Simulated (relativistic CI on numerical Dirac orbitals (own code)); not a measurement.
**One change at a time: Lr92+**

Base calculation: Dirac-Coulomb-Breit CI, orbitals from a KLI potential per configuration, model QED, unscaled Slater integrals.

Configurations in the expansion (outside the closed core [Ne]): 3s, 3p, 3d, 4s, 4p, 4d, 4f, 5s, 5p, 5d, 5f, 5g, 6s, 6p, 6d. Levels of other configurations are missing.

Variants: (1) Breit term removed; (2) one mean potential for all configurations. Shifts of the energy above 3s ²S1/2, in eV, for the lowest level and the first level of each name with at least 55 % of one term (blank where a level changes its place among those of its configuration and J or its character, or is not in the variant):

| Level | Base | Δ(1) | Δ(2) |
| --- | --- | --- | --- |
| 3s ²S1/2 | 0.0 | 0.0 | 0.0 |
| 3p ²P°1/2 | 276.3 | -14.8 | +0.3 |
| 3p ²P°3/2 | 2212.7 | +3.7 | +0.3 |
| 3d ²D3/2 | 2493.7 | +7.1 | -0.3 |
| 3d ²D5/2 | 2877.7 | +14.8 | -0.3 |
| 4s ²S1/2 | 7536.7 | +13.6 | -0.9 |
| 4p ²P°1/2 | 7648.5 | +7.9 | -0.7 |
| 4p ²P°3/2 | 8439.4 | +14.5 | -0.7 |
| 4d ²D3/2 | 8545.5 | +16.3 | -1.0 |
| 4d ²D5/2 | 8711.4 | +19.3 | -1.0 |
| 4f ²F°5/2 | 8761.5 | +21.3 | -1.3 |
| 4f ²F°7/2 | 8834.9 | +21.7 | -1.3 |
| 5s ²S1/2 | 10842.7 | +17.9 | -1.1 |
| 5p ²P°1/2 | 10897.9 | +15.1 | -0.9 |
| 5p ²P°3/2 | 11293.5 | +18.2 | -1.0 |
| 5d ²D3/2 | 11345.2 | +19.2 | -1.1 |
| 5d ²D5/2 | 11430.7 | +20.6 | -1.1 |
| 5f ²F°5/2 | 11455.8 | +21.5 | -1.4 |
| 5f ²F°7/2 | 11493.6 | +21.7 | -1.3 |
| 5g ²G7/2 | 11496.9 | +21.8 | -1.4 |
| 5g ²G9/2 | 11519.1 | +21.8 | -1.4 |
| 6s ²S1/2 | 12574.3 | +19.6 | -1.2 |

At this charge energies of transitions that change n are usually good to better than 1 %, and those within a shell (Δn = 0) to a few per cent.

Ionisation energy from the two ground configurations alone: base 16247.9 eV; Breit term removed 16269.8 eV. The NIST ASD value (theoretical) is 16200 eV.

Time and hardware: 3 timed runs behind this took 0.18 to 0.4 s of wall time each, on one thread (processor not recorded).
